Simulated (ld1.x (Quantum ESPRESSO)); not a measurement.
**Sb (Z = 51): TM pseudisation with PBE, scalar-relativistic reference atom.**

The input file (ld1.x (Quantum ESPRESSO) 7.5):

```
&input
   title='Sb', zed=51., rel=1, dft='PBE', iswitch=3,
   config='[Kr] 4d10 5s2 5p3',
   nld=3, rlderiv=2.55, eminld=-4.0, emaxld=5.0, deld=0.02
 /
 &inputp
   pseudotype=2, tm=.true., lloc=-1, rcloc=2.30,
   nlcc=.true.,
   file_pseudopw='Sb.UPF', file_wfcaegen='ae.wfc', file_wfcncgen='nc.wfc', file_beta='beta', file_chi='chi'
 /
3
5S  1  0   2.00   0.00  1.60  1.60  0.0
5P  2  1   3.00   0.00  2.35  2.35  0.0
4D  3  2  10.00   0.00  0.95  0.95  0.0
 &test
   configts(1)='4d10 5s2 5p3'
 /
```

Command:

```bash
ld1.x < Sb.in > Sb.out
```

The program printed (shortened: banner, matrices, multipoles, cross overlaps and the repeated all-electron block are left out):

```
Program LD1 v.7.5
     --------------------------- All-electron run ----------------------------

     Sb
     scalar relativistic calculation

     atomic number is 51.00
     dft =PBE   lsd =0 sic =0 latt =0  beta=0.20 tr2=1.0E-14
     Exchange-correlation= PBE
                           (   1   4   3   4   0   0   0)
     mesh =1243 r(mesh) =  98.80758 a.u. xmin = -7.00 dx = 0.01250
     1 Ry =  13.60569312 eV, c = 137.03599908

     n l     nl                  e(Ry)          e(Ha)          e(eV)
     1 0     1S 1( 2.00)     -2227.4355     -1113.7177    -30305.8032
     2 0     2S 1( 2.00)      -338.9497      -169.4749     -4611.6462
     2 1     2P 1( 6.00)      -304.2841      -152.1420     -4139.9956
     3 0     3S 1( 2.00)       -66.4523       -33.2262      -904.1302
     3 1     3P 1( 6.00)       -55.1533       -27.5766      -750.3986
     4 0     4S 1( 2.00)       -10.9391        -5.4696      -148.8341
     4 1     4P 1( 6.00)        -7.4812        -3.7406      -101.7871
     3 2     3D 1(10.00)       -37.9157       -18.9579      -515.8696
     4 2     4D 1(10.00)        -2.4628        -1.2314       -33.5079
     5 0     5S 1( 2.00)        -0.9430        -0.4715       -12.8305
     5 1     5P 1( 3.00)        -0.3548        -0.1774        -4.8278

     final scf error:  9.3E-15 reached in  25 iterations

     Etot =  -12962.908074 Ry,   -6481.454037 Ha, -176369.349231 eV

     Ekin =   13558.029935 Ry,    6779.014967 Ha,  184466.394641 eV
     Encl =  -31351.634012 Ry,  -15675.817006 Ha, -426560.711266 eV
     Eh   =    5170.905808 Ry,    2585.452904 Ha,   70353.757593 eV
     Exc  =    -340.209805 Ry,    -170.104902 Ha,   -4628.790199 eV

     normalization and overlap integrals

     s(1S/1S) =  1.000000  <r> =   0.0284  <r2> =    0.0011  r(max) =   0.0184
     s(2S/2S) =  1.000000  <r> =   0.1226  <r2> =    0.0177  r(max) =   0.1034
     s(2P/2P) =  1.000000  <r> =   0.1071  <r2> =    0.0140  r(max) =   0.0826
     s(3S/3S) =  1.000000  <r> =   0.3305  <r2> =    0.1249  r(max) =   0.2991
     s(3P/3P) =  1.000000  <r> =   0.3288  <r2> =    0.1254  r(max) =   0.2918
     s(4S/4S) =  1.000000  <r> =   0.7908  <r2> =    0.7072  r(max) =   0.7266
     s(4P/4P) =  1.000000  <r> =   0.8523  <r2> =    0.8293  r(max) =   0.7639
     s(3D/3D) =  1.000000  <r> =   0.3054  <r2> =    0.1106  r(max) =   0.2449
     s(4D/4D) =  1.000000  <r> =   1.0302  <r2> =    1.2548  r(max) =   0.8442
     s(5S/5S) =  1.000000  <r> =   2.2266  <r2> =    5.6485  r(max) =   1.9025
     s(5P/5P) =  1.000000  <r> =   2.9196  <r2> =    9.9411  r(max) =   2.3530

     ------------------------ End of All-electron run ------------------------

     --------------------- Generating NC pseudopotential ---------------------

      Generating local potential from pseudized AE potential:
      Matching radius rcloc =   2.3000

      Local pseudo, rcloc= 2.324 Estimated cut-off energy=     4.58 Ry

      Computing core charge for nlcc:

       r > 0.61 : true rho core
       r < 0.61 : rho core = a sin(br)/r    a=  29.38  b=   3.52

      Integrated core pseudo-charge :  11.73

      Wfc   5S  rcut= 1.597  Using Troullier-Martins method

      Wfc   5P  rcut= 2.324  Using Troullier-Martins method

      Wfc   4D  rcut= 0.945  Using Troullier-Martins method

     ------------------- End of pseudopotential generation -------------------

     Computing logarithmic derivative in   2.55217
     Computing logarithmic derivative in   2.55217
     Computing the partial wave expansion
     R is outside the sphere for l=    0 j= 0.00
     R is outside the sphere for l=    1 j= 0.00
     R is outside the sphere for l=    2 j= 0.00

     ---------------------- Testing the pseudopotential ----------------------

     Sb
     scalar relativistic calculation

     atomic number is 51.00   valence charge is 15.00
     dft =PBE   lsd =0 sic =0 latt =0  beta=0.20 tr2=1.0E-14
     mesh =1243 r(mesh) =  98.80758 xmin = -7.00 dx = 0.01250

     n l     nl             e AE (Ry)        e PS (Ry)    De AE-PS (Ry)
     3 2     4D   1(10.00)       -2.46278       -2.46277       -0.00002
     1 0     5S   1( 2.00)       -0.94302       -0.94302       -0.00000
     2 1     5P   1( 3.00)       -0.35484       -0.35484        0.00000

     eps = 4.1E-16  iter =  6

     Etot =  -12962.908074 Ry,   -6481.454037 Ha, -176369.349231 eV
     Etotps =  -188.359456 Ry,     -94.179728 Ha,   -2562.760951 eV

     Ekin =     115.893459 Ry,      57.946730 Ha,    1576.810843 eV
     Encl =    -307.779920 Ry,    -153.889960 Ha,   -4187.559142 eV
     Ehrt =     138.826308 Ry,      69.413154 Ha,    1888.828146 eV
     Ecxc =     -50.522051 Ry,     -25.261025 Ha,    -687.387519 eV
     (Ecc =     -25.073121 Ry,     -12.536560 Ha,    -341.137183 eV)
     Epseu=     -84.777252 Ry,     -42.388626 Ha,   -1153.453279 eV

     ---------------------- End of pseudopotential test ----------------------
```

Generation and configuration tests took about 1.2 s on one core of a shared server CPU.

Transferability test of the new file with ld1.x, input:

```
&input
   title='Sb', zed=51., rel=1, dft='PBE', iswitch=2,
   config='[Kr] 4d10 5s2 5p3'
 /
 &test
   file_pseudo='Sb.UPF', nconf=8,
   configts(1)='4d10 5s2 5p3',
   configts(2)='4d10 5s2 5p2',
   configts(3)='4d10 5s2 5p1',
   configts(4)='4d10 5s2 5p0',
   configts(5)='4d9 5s2 5p4',
   configts(6)='4d10 5s0 5p5',
   configts(7)='4d9 5s2 5p3',
   configts(8)='4d10 5s1 5p0'
 /
```

```bash
ld1.x < Sb.test.in > Sb.test.out
```

Pseudopotential blocks of its output, shortened (energy terms left out; the distinct warnings before each block abridged to one line each):

```
     ---------------------- Testing the pseudopotential ----------------------

     n l     nl             e AE (Ry)        e PS (Ry)    De AE-PS (Ry)
     3 2     4D   1(10.00)       -2.46278       -2.46277       -0.00002
     1 0     5S   1( 2.00)       -0.94302       -0.94302       -0.00000
     2 1     5P   1( 3.00)       -0.35484       -0.35484        0.00000

     eps = 1.0E-15  iter =  6

     Etot =  -12962.908074 Ry,   -6481.454037 Ha, -176369.349231 eV
     Etotps =  -188.359456 Ry,     -94.179728 Ha,   -2562.760950 eV

     ---------------------- End of pseudopotential test ----------------------

          ---------------------- Testing the pseudopotential ----------------------

     n l     nl             e AE (Ry)        e PS (Ry)    De AE-PS (Ry)
     3 2     4D   1(10.00)       -3.08747       -3.08170       -0.00578  !
     1 0     5S   1( 2.00)       -1.51689       -1.51615       -0.00075
     2 1     5P   1( 2.00)       -0.88146       -0.88116       -0.00029

     eps = 2.8E-15  iter =  8

     Etot =  -12962.296789 Ry,   -6481.148394 Ha, -176361.032276 eV
     Etotps =  -187.748161 Ry,     -93.874081 Ha,   -2554.443868 eV
     dEtot_ae =       0.611285 Ry
     dEtot_ps =       0.611294 Ry,   Delta E=      -0.000009 Ry

     ---------------------- End of pseudopotential test ----------------------

          ---------------------- Testing the pseudopotential ----------------------

     n l     nl             e AE (Ry)        e PS (Ry)    De AE-PS (Ry)
     3 2     4D   1(10.00)       -3.81151       -3.79724       -0.01428  !
     1 0     5S   1( 2.00)       -2.16204       -2.16056       -0.00148
     2 1     5P   1( 1.00)       -1.47592       -1.47556       -0.00037

     eps = 4.6E-15  iter = 12

     Etot =  -12961.123165 Ry,   -6480.561582 Ha, -176345.064311 eV
     Etotps =  -186.574627 Ry,     -93.287314 Ha,   -2538.477124 eV
     dEtot_ae =       1.784909 Ry
     dEtot_ps =       1.784828 Ry,   Delta E=       0.000080 Ry

     ---------------------- End of pseudopotential test ----------------------

          ---------------------- Testing the pseudopotential ----------------------

     n l     nl             e AE (Ry)        e PS (Ry)    De AE-PS (Ry)
     3 2     4D   1(10.00)       -4.61393       -4.58989       -0.02404  !
     1 0     5S   1( 2.00)       -2.85948       -2.85828       -0.00120
     2 1     5P   1( 0.00)       -2.12122       -2.12206        0.00084

     eps = 3.9E-15  iter = 18

     Etot =  -12959.328843 Ry,   -6479.664422 Ha, -176320.651321 eV
     Etotps =  -184.779777 Ry,     -92.389889 Ha,   -2514.056944 eV
     dEtot_ae =       3.579230 Ry
     dEtot_ps =       3.579678 Ry,   Delta E=      -0.000448 Ry

     ---------------------- End of pseudopotential test ----------------------

          Warning: n=3, l=2 expected 0 nodes, found 1
     ---------------------- Testing the pseudopotential ----------------------

     n l     nl             e AE (Ry)        e PS (Ry)    De AE-PS (Ry)
     3 2     4D   1( 9.00)       -2.90153       -2.93824        0.03671  !
     1 0     5S   1( 2.00)       -1.08080       -1.08108        0.00028
     2 1     5P   1( 4.00)       -0.43355       -0.42853       -0.00502  !

     eps = 6.3E-15  iter = 16

     Etot =  -12960.620788 Ry,   -6480.310394 Ha, -176338.229124 eV
     Etotps =  -186.050034 Ry,     -93.025017 Ha,   -2531.339668 eV
     dEtot_ae =       2.287286 Ry
     dEtot_ps =       2.309422 Ry,   Delta E=      -0.022136 Ry

     ---------------------- End of pseudopotential test ----------------------

          ---------------------- Testing the pseudopotential ----------------------

     n l     nl             e AE (Ry)        e PS (Ry)    De AE-PS (Ry)
     3 2     4D   1(10.00)       -2.66291       -2.67030        0.00739  !
     1 0     5S   1( 0.00)       -1.05555       -1.05562        0.00007
     2 1     5P   1( 5.00)       -0.43686       -0.43618       -0.00068

     eps = 7.8E-15  iter = 19

     Etot =  -12961.700416 Ry,   -6480.850208 Ha, -176352.918216 eV
     Etotps =  -187.151040 Ry,     -93.575520 Ha,   -2546.319616 eV
     dEtot_ae =       1.207657 Ry
     dEtot_ps =       1.208416 Ry,   Delta E=      -0.000758 Ry

     ---------------------- End of pseudopotential test ----------------------

          ---------------------- Testing the pseudopotential ----------------------

     n l     nl             e AE (Ry)        e PS (Ry)    De AE-PS (Ry)
     3 2     4D   1( 9.00)       -3.55367       -3.57887        0.02520  !
     1 0     5S   1( 2.00)       -1.68284       -1.67965       -0.00319
     2 1     5P   1( 3.00)       -0.99256       -0.98405       -0.00851  !

     eps = 5.5E-15  iter = 12

     Etot =  -12959.914075 Ry,   -6479.957037 Ha, -176328.613802 eV
     Etotps =  -185.349935 Ry,     -92.674968 Ha,   -2521.814336 eV
     dEtot_ae =       2.993999 Ry
     dEtot_ps =       3.009521 Ry,   Delta E=      -0.015522 Ry

     ---------------------- End of pseudopotential test ----------------------

          ---------------------- Testing the pseudopotential ----------------------

     n l     nl             e AE (Ry)        e PS (Ry)    De AE-PS (Ry)
     3 2     4D   1(10.00)       -5.57721       -5.55028       -0.02693  !
     1 0     5S   1( 1.00)       -3.65910       -3.66045        0.00135
     2 1     5P   1( 0.00)       -2.86151       -2.86537        0.00386

     eps = 3.5E-15  iter = 12

     Etot =  -12956.073328 Ry,   -6478.036664 Ha, -176276.357778 eV
     Etotps =  -181.523897 Ry,     -90.761949 Ha,   -2469.758440 eV
     dEtot_ae =       6.834746 Ry
     dEtot_ps =       6.835558 Ry,   Delta E=      -0.000813 Ry

     ---------------------- End of pseudopotential test ----------------------
```
